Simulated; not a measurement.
Reactions of ClH₅OSSi₂ (`O[Si]([SiH3])(S)Cl`).

Isolated molecules relaxed with PBE0-D4/def2-TZVP; ΔE leaves out vibrations. CCSD(T)/CBS adds triple-zeta CCSD(T) − MP2 to the extrapolated MP2 energy (def2 sets, frozen cores). Functionals use def2-TZVPP. Elements past krypton have def2 core potentials. For Br, Ge, Zr outer-core shells are correlated without core-valence functions, which leaves a few kJ/mol of doubt a bond. Scalar relativity is left out up to krypton. Each species was taken in one conformer, which may not be the lowest.

```
                                                                                            reaction  MP2/CBS(def2) (kJ/mol)  PBE-D4 (kJ/mol)
                           `O[Si]([SiH3])(S)Cl` + `COCS[SiH3]` → `CO[Si](O)([SiH3])Cl` + `[SiH3]SCS`                     -63              -44
                          `O[Si]([SiH3])(S)Cl` + `[SH][Zn][Cl]` → `O[Si](S)(S)Cl` + `[SiH3][Zn][Cl]`                     -11              -14
               `O[Si]([SiH3])(S)Cl` + `[OH][Ge][O][SiH3]` → `[SiH3][O][Ge][O][SiH3]` + `O[SiH](S)Cl`                    -104              -70
                                  `O[Si]([SiH3])(S)Cl` + `O=C1CO1` → `O=C1OC1[SiH3]` + `O[SiH](S)Cl`                       0               18
                         `O[Si]([SiH3])(S)Cl` + `CC[SiH](C)F` → `C[Si](O)(S)Cl` + `CC[SiH](F)[SiH3]`                      -1               -2
         `O[Si]([SiH3])(S)Cl` + `CO[Si](O)([SiH3])Br` → `O[Si]([SiH3])([SiH3])S` + `CO[Si](O)(Cl)Br`                       3                3
               `O[Si]([SiH3])(S)Cl` + `CO[SiH](F)[SiH3]` → `F[SiH]([SiH3])O[SiH3]` + `C[Si](O)(S)Cl`                    -230             -186
`O[Si]([SiH3])(S)Cl` + `[F][Zr]([Cl])([Cl])[Br]` → `O[Si]([SiH3])(Cl)Br` + `[F][Zr]([SH])([Cl])[Cl]`                      31               30
          `O[Si]([SiH3])(S)Cl` + `O[SiH2]C[SiH](O)F` → `O[SiH]([SiH3])S` + `O[Si@H](Cl)C[Si@@H](O)F`                       4                4
```

(1) Give the CCSD(T)/CBS values in the same order. (An estimate is asked.)

Largest T1 diagnostic: 0.017, for `[F][Zr]([SH])([Cl])[Cl]`.

Answers

(1) The program gave: -60, -7, -99, 4, -2, 3, -217, 31, 2 kJ/mol.

Wall-clock times of runs on species here (4 to 14 atoms): PBE-D4/def2-TZVPP single point (26 runs), 0.9 to 11 s each on 2 to 4 threads, plus one NVIDIA H100 GPU for 6 of the runs; PBE0-D4/def2-TZVP vibrational analysis (18 runs), 20 s to 4.7 min each on 2 to 4 threads, plus one NVIDIA H100 GPU for one of the runs. They ran on various AMD EPYC, Arm Neoverse and Intel Xeon processors (where recorded). Some hosts and some GPUs were shared with other jobs. The program was a development build.
